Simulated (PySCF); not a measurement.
Bonds: Ti1-C3, Ti1-C4, Ti1-C6, Ti1-C8, Ti1-C10, Ti1-F27, Ti1-F28, Ti1-F29, C2-C3, C3-C4, C3-C10, C4-C5, C4-C6, C6-C7, C6-C8, C8-C9, C8-C10, C10-C11. C2 carries H12, H13, H14; C5 carries H15, H16, H17; C7 carries H18, H19, H20; C9 carries H21, H22, H23; C11 carries H24, H25, H26.

No solvent model, non-relativistic Hamiltonian, one averaged value for each set of equivalent atoms, one computed conformer. Coordinates at the PBE0-D3(BJ)/def2-SVP level; shieldings: GIAO B3LYP/pcSseg-1 (pcSseg-2 on Ti); PySCF 2.14.

References, each an isolated molecule treated in the same way: TMS for 13C, 1H; TiCl4 for 49Ti; 19F vs CFCl3.

```tsv
atoms	nucleus	count	δ (ppm)
F27/F28/F29	19F	3	229.1
C2/C5/C7/C9/C11	13C	5	12.4
Ti1	49Ti	1	?
C3/C4/C6/C8/C10	13C	5	133.9
H12/H13/H14/H15/H16/H17/H18/H19/H20/H21/H22/H23/H24/H25/H26	1H	15	?
```

Problem. Estimate the values marked ?.

Solution. 
- H12/H13/H14/H15/H16/H17/H18/H19/H20/H21/H22/H23/H24/H25/H26: 2.13 ppm, hydrogen on a carbon bonded to C
- Ti1: -992 ppm, Ti bonded to 5 C, 3 F

Shifts are as computed, not scaled to solution data. Of 1328 compounds with measured shifts, 309 miss one by over three times the rms of a fit or turn the order of signals round; such compounds aren't used in these exercises. Signals without a measured value on file couldn't be tested in this way. Unscaled 19F shifts against computed CFCl3 carry errors that often reach 10 to 50 ppm.

Time and hardware: the B3LYP/pcSseg-1 Ti:pcSseg-2 NMR shielding run behind this (29 atoms in its input) took 5.3 min of wall time on 2 threads of Intel Xeon at 2.5 GHz, with a peak memory of 3.2 GiB. The host was shared, so the time is rough.
